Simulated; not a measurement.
A geometry optimisation was started from the structure below. [germylsilane]+ (intended: bonds 3 Ge–H, 1 Ge–Si, 3 H–Si), torsions set: H3-Si1-Ge2-H6 = 180 deg.

```xyz
8

Si    -1.2111     0.1228     0.0241
Ge     1.1056    -0.1087    -0.0177
H     -1.7815    -0.7103     1.0834
H     -1.5822     1.5158     0.2691
H     -1.7757    -0.2957    -1.2597
H      1.8140     0.7013    -1.0686
H      1.8220     0.2750     1.2444
H      1.6091    -1.5000    -0.2748
```
Charge +1, spin multiplicity 2.

Problem. Does this structure survive relaxation with r2SCAN/def2-TZVP, unrestricted, and what comes out?

Solution. After 6 energy evaluations the energy has fallen by 32.6 kcal/mol and the intended bonds are there. The end point (C3v): minimum. The set torsions now read -180°.

Final geometry:
Bond lengths (Å): Si1–Ge2 2.736, Si1–H3 1.474, Si1–H4 1.474, Si1–H5 1.474, Ge2–H6 1.521, Ge2–H7 1.521, Ge2–H8 1.521; angles (°): Ge2–Si1–H3 97.8, Ge2–Si1–H4 97.9, Ge2–Si1–H5 97.8, H3–Si1–H4 118.2, H3–Si1–H5 118.2, H4–Si1–H5 118.2, Si1–Ge2–H6 97.1, Si1–Ge2–H7 97.2, Si1–Ge2–H8 97.1, H6–Ge2–H7 118.5, H6–Ge2–H8 118.5, H7–Ge2–H8 118.5.

At the end point <S²> = 0.76. Bonds are judged by distance (1.2 times the sum of covalent radii, 1.32 for bridging hydrogen, 1.5 where pieces are held stiffly; atoms across a flat four-ring of two O, N, S or halogen bridges, and doubly bridged s-block atoms, are not joined).
